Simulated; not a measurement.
Coupled-cluster diagnostics for the cluster Al₅N₅.

Geometry of the singlet (B3LYP-D4/def2-SVP):

```xyz
10

Al    1.3598   -2.9612    0.3535
Al   -0.4958    0.4777    0.3964
Al   -2.2358    0.9473    2.9454
Al    1.7002    0.0157   -2.8011
Al   -2.0528    3.1823    0.4857
N     0.3218   -1.1846    0.5077
N     0.5012    0.3918   -1.1664
N     1.6494   -1.5897   -1.3204
N    -1.6102    1.5525    1.2900
N     0.8622   -0.8318   -0.6909
```

Correlated methods freeze 30 core orbitals. Another isomer (singlet) lies 2.03 eV lower at PBE0-D4/def2-TZVP; other spin states weren't run for this one.

Question: Estimate the CCSD(T) correlation energy, the shares of MP2 and (T), T1 and the reference's ⟨S²⟩ for: charge 0, singlet, own geometry in def2-SVP; and the rough time on 4 threads of Arm Neoverse V2 on a shared host.

Answer: 
```
                          state     basis  correlation (eV)  MP2 share (%)  (T) share (%)     T1  ⟨S²⟩ (pure)  wall time                            remarks
charge 0, singlet, own geometry  def2-SVP           -31.523           92.2            4.5  0.021  0.00 (0.00)       32 s  large T1, restricted SCF unstable
```
Customary marks for T1 are 0.02 (closed shells), 0.045 (open shells) and about 0.05 (3d metals). T1 exceeds 0.02 in 1 of 1 rows and 0.045 in 0; the higher it lies, the less the single-reference result can be trusted.
